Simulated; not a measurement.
Reactions of CH₇ClSi₂, SMILES `C[SiH2][SiH2]Cl`.

Program: an electronic-structure code. Geometries: PBE0-D4/def2-TZVP. ΔE: electronic, gas phase. CBS: MP2 limit from def2 TZ/QZ plus the TZ coupled-cluster correction, frozen cores. This one scheme is used for every species. Elements past krypton have def2 core potentials. For Ge, Te outer-core shells are correlated without core-valence functions, which leaves a few kJ/mol of doubt a bond. Scalar relativity is left out up to krypton. Each species was taken in one conformer, which may not be the lowest.

Task: Order these by ΔE at CCSD(T)/CBS, lowest first. (Estimate.)
A. `C[SiH2][SiH2]Cl` + `[CH3][AlH][NH]C[SiH3]` → `[SiH3]CN[SiH2]Cl` + `[CH3][AlH][SiH2]C`
B. `C[SiH2][SiH2]Cl` + `[SiH3]S` → `C[SiH](S)[SiH2]Cl` + SiH₄
C. `C[SiH2][SiH2]Cl` + `B[O][GeH2][CH3]` → `C[SiH2][O][GeH2][CH3]` + `B[SiH2]Cl`
D. `C[SiH2][SiH2]Cl` + `OB(O)O` → `COB(O)O` + `[SiH3][SiH2]Cl`
E. `C[SiH2][SiH2]Cl` + `CNB(F)F` → `CNB(F)[SiH2]Cl` + `C[SiH2]F`
F. `C[SiH2][SiH2]Cl` + `[SiH3][TeH]` → `C[SiH2][Te][SiH3]` + `[SiH3]Cl`

Result: F (-71.6 kJ/mol), B (-11.2 kJ/mol), E (+8.3 kJ/mol), A (+35.4 kJ/mol), C (+57.9 kJ/mol), D (+96.7 kJ/mol).

Largest T1 diagnostic: 0.013, for `B[O][GeH2][CH3]`.

Wall-clock times of runs on species here: PBE0-D4/def2-TZVP vibrational analysis (13 runs), 9 s to 7.8 min each. They ran on 2 to 4 threads of various AMD EPYC, Arm Neoverse and Intel Xeon processors (where recorded). Some shared hosts; development build.
